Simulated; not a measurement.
Q: The table gives one normalised radial function P(r) = r R(r) (large component) of Ra3+ in [Hg] 6p5 (r in bohr). All-electron calculation, Dirac Kohn-Sham, OLYP, spin-unpolarised, spherical densities, finite nucleus; open shells are shared between the two j in proportion to 2j + 1; Fermi nuclear charge, rms radius 5.7211 fm. Program: a radial shooting solver on a logarithmic mesh with Libxc functionals.

r           P
0.00291    0.0067
0.004555   0.0146
0.007073   0.0300
0.01107    0.0581
0.01719    0.0995
0.0269     0.1408
0.04211    0.1298
0.06538    0.0026
0.1023    -0.1815
0.1602    -0.1101
0.2487     0.2355
0.3893     0.1254
0.6044    -0.3997
0.946     -0.1104
1.481      0.7002
2.299      0.7222
3.598      0.2346
5.587      0.0220

Which n and l does it have? It may be an empty orbital.

A: n = 6, l = 1: the number of nodes gives n - l - 1 = 4, the rise at small r points to l (this Dirac orbital starts outside the nucleus as r^gamma with gamma = sqrt((l + 1)^2 - (Z/c)^2) = 1.89; the j = 3/2 orbital of l + 1 starts with the same power, but with a smaller coefficient, and then steepens), and the extent must fit the shell. The curve is that of 6p3/2; the two j differ most near the nucleus, where j = l - 1/2 has the larger amplitude, and in heavy atoms j = l - 1/2 is also the more compact. 6p3/2: eigenvalue -37.325 eV, 4 radial nodes at r = 0.0658, 0.185, 0.431, 1.00 bohr, <r> = 2.05 bohr, 90 % of the charge inside 2.94 bohr.

Time and hardware: the calculation behind this took 0.18 s on one thread (processor not recorded).
